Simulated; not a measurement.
Computed with an electronic-structure code on PBE0-D4/def2-TZVP structures; ΔE is electronic, products minus reactants. CBS: MP2 limit from def2 TZ/QZ plus the TZ coupled-cluster correction, frozen cores. This one scheme is used for every species. DFT in def2-TZVPP. B3LYP here is the variant with VWN-RPA as its local correlation; programs differ in this. For Se outer-core shells are correlated without core-valence functions, which leaves a few kJ/mol of doubt a bond. Scalar relativity is left out up to krypton. One conformer a species, not always the lowest. Close contacts that the SMILES don't draw, and that count in the energies: Se···B 2.25 Å in `B[SiH](F)[SeH]`.

Consider the formal exchange of groups at the Si–B bond: `B[SiH](F)[SeH]` + `C#CN` → `F[SiH2][SeH]` + `BC#CN`.

```json
{"level": "B3LYP-D4", "ΔE (kJ/mol)": "-108.8"}
{"level": "B2PLYP", "ΔE (kJ/mol)": "-106.8"}
{"level": "PBE", "ΔE (kJ/mol)": "-86.6"}
{"level": "HF/def2-TZVPP", "ΔE (kJ/mol)": "-151.6"}
{"level": "MP2/def2-TZVPP", "ΔE (kJ/mol)": "-87.1"}
{"level": "SCS-MP2/def2-TZVPP", "ΔE (kJ/mol)": "-96.1"}
{"level": "CCSD(T)/def2-TZVPP", "ΔE (kJ/mol)": "-90.2"}
{"level": "CCSD/CBS(def2)", "ΔE (kJ/mol)": "-98.7"}
```

Task: What does CCSD(T)/CBS give? (Estimate.)

Result: the program gave: -91.8 kJ/mol. The listed levels differ from it by -17.0, -15.0, 5.2, -59.8, 4.7, -4.3, 1.6, -6.9 kJ/mol.

Largest T1 diagnostic among the species: 0.015.

In def2-TZVPP, CCSD(T) changes the Hartree–Fock value by +61.4 kJ/mol (the triples alone add +6.9 kJ/mol) and MP2 changes it by +64.5 kJ/mol. The D4 term adds +5.9 kJ/mol with B3LYP and +2.9 kJ/mol with PBE0; it sums over pairs of atoms, weighted by their polarisabilities, and B3LYP, whose exchange is more repulsive, gets the larger term.

CCSD(T)/CBS has its own doubt, a few kJ/mol and more with outer-core shells, so smaller differences from it don't rank the levels.

Wall times of runs on species here (6 to 8 atoms): PBE0-D4/def2-TZVPP single point (4 runs), 0.6 to 4.2 s each on 2 to 4 threads; B3LYP-D4/def2-TZVPP single point (4 runs), 0.75 to 6 s each on 2 to 4 threads; PBE0-D4/def2-TZVP relaxation (4 runs), 4.1 to 40 s each on 2 to 4 threads; CCSD(T)/def2-TZVPP single point (4 runs), 3.3 to 95 s each on 2 to 4 threads; PBE0-D4/def2-TZVP vibrational analysis (3 runs), 15 to 82 s each on 2 threads. They ran on Arm Neoverse V1 or Arm Neoverse V2 (where recorded). Some hosts were shared, and the program was a development build.
